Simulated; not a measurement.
**Calibrating wB97X-V/def2-TZVPP on molecular compounds of Ge**

The vertical ionisation energy (cation less neutral) in eV of 8 molecular compounds of Ge: x at wB97X-V/def2-TZVPP, y at CCSD(T)/def2-TZVPP. Shapes, held fixed at every level: PBE0-D4/def2-TZVP. Flexible molecules stand in one conformer, not always the lowest. Programs: an electronic-structure code.

| molecule | x (eV) | y (eV) |
| --- | --- | --- |
| C3H6F2Ge (SMILES C=C[CH2][GeH]([F])[F]) | 9.88 | 10.05 |
| GeH2ICl (SMILES [Cl][GeH2][I]) | 10.13 | 10.06 |
| GeH2IF (SMILES [F][GeH2][I]) | 10.24 | 10.18 |
| C2H4Ge (SMILES C#[C][GeH3]) | 10.59 | 10.76 |
| GeH2(CH3)2 | 10.77 | 10.85 |
| GeH3(CH3) (methyl germane) | 11.31 | 11.36 |
| GeH2(OH)F | 12.03 | ? |
| GeH2F2 (difluorogermane) | 12.89 | 13.03 |

**Question.** Fit y = c + s·x to the known rows and predict y for GeH2(OH)F.

**Answer.** 
1. Means of the 7 rows: x = 10.8300, y = 10.899.
2. Σ(Δx)² = 6.2758, Σ(Δx·Δy) = 6.4655, so the slope is 6.4655/6.2758 = 1.0302.
3. Intercept: 10.899 − (1.0302) × 10.8300 = -0.258. The largest residual of the fit is 0.13.
4. GeH2(OH)F: -0.258 + 1.0302 × 12.03 = 12.14 eV.

CCSD(T)/def2-TZVPP gives 12.13 eV, so the prediction is off by +0.01 eV, within the largest residual. Uncorrected, wB97X-V/def2-TZVPP misses GeH2(OH)F by -0.10 eV, and the other rows by 0.11 on average. The line removes about 90 % of this miss, partly by chance. Left out in turn, the other rows are missed by 0.10 eV on average, no better than no correction. Cations run unrestricted. For atoms past krypton def2 sets carry core potentials with scalar relativity. Relativity is left out for Ge. Outer-core shells of Ge, I are correlated, in sets that cover them unevenly.

Wall-clock times with 5 to 12 atoms in the input: wB97X-V/def2-TZVPP single point (8 runs), 3 to 13 s each on 2 to 3 threads, plus one NVIDIA H100 GPU for one of the runs; CCSD(T)/def2-TZVPP single point (8 runs), 2.6 to 32 s each on 2 to 3 threads, plus one NVIDIA H100 GPU for 5 of the runs. They ran on 2 to 3 threads of AMD EPYC 7R13 (where recorded), plus one NVIDIA H100 GPU for 6 of the runs. This isn't a like-for-like benchmark. Some hosts and some GPUs were shared, and the program was a development build.
